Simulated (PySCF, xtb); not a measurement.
Al2(mu-H)2(F)4 (Al₂F₄H₂), SMILES [F][AlH][F].[F][AlH][F] (of the two monomers; the molecule is their bridged dimer), neutral, multiplicity 1.

Harmonic wavenumbers (cm⁻¹) from GFN2-xTB run with xtb at its own minimum, in rising order: 40, 57, 61, 118, 136, 192, 208, 358, 512, 700, 718, 742, 759, 904, 926, 1061, 1070, 1282.

Q: What does PBE0-D3(BJ)/def2-SVP (PySCF) give at its own minimum? (Estimate from the structure and the level; the computed values follow.)

A: 58, 85, 152, 166, 209, 234, 237, 397, 649, 776, 824, 862, 983, 1014, 1364, 1412, 1555, 1598. Paired by order, the mean absolute difference is 152 cm⁻¹ and the zero-point energies are 14.1 and 18.0 kcal/mol.
